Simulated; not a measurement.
fac-Cr(formylacetonate)3 (C12H15CrO6). Total charge 0; quartet. Geometry PBE-D4/def2-SVP.

Cartesian coordinates in Å:
```
Cr 0.207 0.407 0.453
O -0.914 1.662 1.464
C -1.782 2.444 0.953
C -2.141 2.561 -0.400
C -1.555 1.786 -1.430
C -2.008 1.958 -2.861
O -0.636 0.914 -1.247
H -2.313 3.103 1.680
H -2.921 3.290 -0.662
H -1.138 2.242 -3.489
H -2.803 2.718 -2.969
H -2.373 0.984 -3.248
O 1.113 -0.096 2.121
C 0.723 -1.012 2.919
C -0.388 -1.858 2.777
C -1.274 -1.800 1.673
C -2.444 -2.752 1.588
O -1.167 -0.975 0.701
H 1.350 -1.142 3.833
H -0.572 -2.600 3.566
H -3.389 -2.170 1.558
H -2.478 -3.462 2.434
H -2.388 -3.314 0.633
O 1.528 1.835 0.189
C 2.648 1.696 -0.406
C 3.161 0.536 -1.009
C 2.469 -0.699 -1.034
C 3.083 -1.901 -1.714
O 1.319 -0.896 -0.509
H 3.283 2.613 -0.441
H 4.150 0.600 -1.484
H 3.192 -2.723 -0.977
H 4.068 -1.679 -2.163
H 2.392 -2.268 -2.500
```

Single mean-field runs in def2-TZVP are fitted with def2-universal-jkfit.

(1) Estimate the α-spin orbital energies around the gap (eV) with LDA (SPW92)/def2-TZVP, PBE-D4/def2-TZVP, revPBE-D4/def2-TZVP, B97M-V/def2-TZVP, PBE0-D4/def2-TZVP.

Answers

(1) 
| orbital | LDA (SPW92)/def2-TZVP | PBE-D4/def2-TZVP | revPBE-D4/def2-TZVP | B97M-V/def2-TZVP | PBE0-D4/def2-TZVP |
| --- | --- | --- | --- | --- | --- |
| HOMO−13 | -8.70 | -8.52 | -8.45 | -8.90 | -10.05 |
| HOMO−12 | -8.70 | -8.52 | -8.45 | -8.90 | -10.05 |
| HOMO−11 | -7.62 | -7.43 | -7.36 | -7.90 | -9.11 |
| HOMO−10 | -7.62 | -7.43 | -7.36 | -7.90 | -9.11 |
| HOMO−9 | -7.55 | -7.38 | -7.31 | -7.87 | -9.09 |
| HOMO−8 | -6.79 | -6.60 | -6.53 | -7.04 | -8.17 |
| HOMO−7 | -6.79 | -6.60 | -6.53 | -7.04 | -8.17 |
| HOMO−6 | -6.22 | -6.04 | -5.96 | -6.47 | -7.79 |
| HOMO−5 | -6.17 | -6.00 | -5.93 | -6.45 | -7.79 |
| HOMO−4 | -6.17 | -6.00 | -5.93 | -6.45 | -7.52 |
| HOMO−3 | -5.85 | -5.63 | -5.55 | -5.89 | -7.47 |
| HOMO−2 | -5.07 | -5.03 | -4.98 | -5.82 | -6.66 |
| HOMO−1 | -4.70 | -4.65 | -4.60 | -5.34 | -6.43 |
| HOMO | -4.70 | -4.65 | -4.60 | -5.34 | -6.43 |
| LUMO | -2.38 | -2.17 | -2.08 | -2.03 | -1.34 |
| LUMO+1 | -2.38 | -2.15 | -2.06 | -1.95 | -1.24 |
| LUMO+2 | -2.38 | -2.15 | -2.06 | -1.95 | -1.24 |
| LUMO+3 | -2.05 | -1.71 | -1.63 | -1.43 | -0.37 |
| LUMO+4 | -2.05 | -1.71 | -1.63 | -1.43 | -0.37 |
| LUMO+5 | 0.00 | 0.13 | 0.20 | 0.22 | 0.85 |
| β HOMO | -5.82 | -5.61 | -5.53 | -5.82 | -6.64 |
| β LUMO | -3.34 | -2.97 | -2.84 | -2.65 | -1.87 |

Time and hardware: 5 timed runs behind this (inputs of 34 atoms) needed 5 to 16 s of wall time each (median 8 s), on one NVIDIA H100 GPU, with 2 threads of AMD EPYC 7R13. Of these: PBE0-D4/def2-TZVP single point, 6 s; revPBE-D4/def2-TZVP single point, 8 s; PBE-D4/def2-TZVP single point, 8 s; B97M-V/def2-TZVP single point, 16 s. Launch command: `dft run in.yaml --threads 2 --pin off --events-out ev --progress --plain --max-ram 22528MiB --backend cuda --devices 0, --max-vram 18GiB`. Each time covers all that its run computed. The hosts and some GPUs were shared, and the program was a development build.
